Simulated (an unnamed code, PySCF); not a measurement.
ethylene glycol (C₂H₆O₂), SMILES OCCO.

Coordinates come from a PBE0-D3(BJ)/def2-SVP optimisation. One conformer was computed; it need not be the lowest.

Vertical ionisation energy (IE) and electron affinity (EA) in eV. Rows of orbital energies are one-electron estimates. Where ΔSCF, EOM or ADC give a negative EA the extra electron is unbound and the value depends on the basis.

| level | IE | EA |
|---|---|---|
| −ε(HOMO), −ε(LUMO), r2SCAN/def2-TZVP (PySCF) | 6.38 | -0.70 |
| −ε(HOMO), −ε(LUMO), PBE/def2-TZVP (PySCF) | ? | ? |
| ΔSCF, CAM-B3LYP/def2-SVPD (unnamed code), final states of multiplicity 2 and 2 | 10.55 | -1.60 |
| ΔSCF, PBE/def2-SVPD (unnamed code), final states of multiplicity 2 and 2 | 9.86 | -1.37 |

Problem. What belongs in the gaps? (An estimate is asked for; the answer gives what the named calculation found.)

Solution. 
- −ε(HOMO), −ε(LUMO), PBE/def2-TZVP (PySCF), IE: 6.03
- −ε(HOMO), −ε(LUMO), PBE/def2-TZVP (PySCF), EA: 0.10

Problem. What vertical singlet–triplet gap does ΔSCF give with CAM-B3LYP/def2-SVPD (unnamed code) and with PBE/def2-SVPD (unnamed code)? (Estimate from the structure and the level; the computed values follow.)

Solution. 7.07 and 6.28 eV (triplet above singlet where positive).
